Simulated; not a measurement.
Reactions of CH7AlFNSi (`C[N]([SiH3])[AlH][F]`).

Isolated molecules relaxed with PBE0-D4/def2-TZVP; ΔE leaves out vibrations. CCSD(T)/CBS adds triple-zeta CCSD(T) − MP2 to the extrapolated MP2 energy (def2 sets, frozen cores). This one scheme is used for every species. Triplets are unrestricted, without spin–orbit coupling. One conformer a species, not always the lowest. Close contacts that the SMILES don't draw, and that count in the energies: S···Al 2.56 Å in `[F][AlH][CH2][SiH2]S`.

```tsv
reaction	CCSD(T)/CBS(def2) (kcal/mol)
`C[N]([SiH3])[AlH][F]` → `[CH3][Al]([F])[NH][SiH3]`	?
`C[N]([SiH3])[AlH][F]` → `[CH2]` (triplet) + `[F][AlH][NH][SiH3]`	?
`C[N]([SiH3])[AlH][F]` + BH₃ → `[BH2][AlH][N](C)[SiH3]` + H–F	51.2
`C[N]([SiH3])[AlH][F]` + `BC[SiH2]S` → `[F][AlH][CH2][SiH2]S` + `BN(C)[SiH3]`	-18.9
`C[N]([SiH3])[AlH][F]` + `C1NCS1` → `[SiH3]N1CSC1` + `C[NH][AlH][F]`	1.2
`C[N]([SiH3])[AlH][F]` → `[CH3][Al]([NH2])[SiH2]F`	7.1
`C[N]([SiH3])[AlH][F]` + `O[SiH2][SiH2]F` → `O[SiH2][AlH][F]` + `CN([SiH3])[SiH2]F`	3.3
`C[N]([SiH3])[AlH][F]` + `NN` → `NN[SiH3]` + `C[NH][AlH][F]`	?
`C[N]([SiH3])[AlH][F]` → `C[NH][AlH][F]` + `[SiH2]`	68.2
`C[N]([SiH3])[AlH][F]` + H₂S → `[F][AlH][SH]` + `CN[SiH3]`	-3.5
```

**Question.** Fill in the missing values. (Estimate.)

**Answer.** The program gave: `C[N]([SiH3])[AlH][F]` → `[CH3][Al]([F])[NH][SiH3]`: -23.1 kcal/mol; `C[N]([SiH3])[AlH][F]` → `[CH2]` (triplet) + `[F][AlH][NH][SiH3]`: +92.5 kcal/mol; `C[N]([SiH3])[AlH][F]` + `NN` → `NN[SiH3]` + `C[NH][AlH][F]`: +2.6 kcal/mol.

Largest T1 diagnostic: 0.014, for `[SiH2]`.

Wall-clock times of runs on species here (2 to 14 atoms): PBE0-D4/def2-TZVP relaxation (23 runs), 0.6 to 68 s each on 2 to 4 threads; PBE0-D4/def2-TZVP vibrational analysis (15 runs), 0.9 s to 3.8 min each on 2 threads. They ran on various AMD EPYC, Arm Neoverse and Intel Xeon processors (where recorded). Some hosts were shared, so the times are rough. The program was a development build.
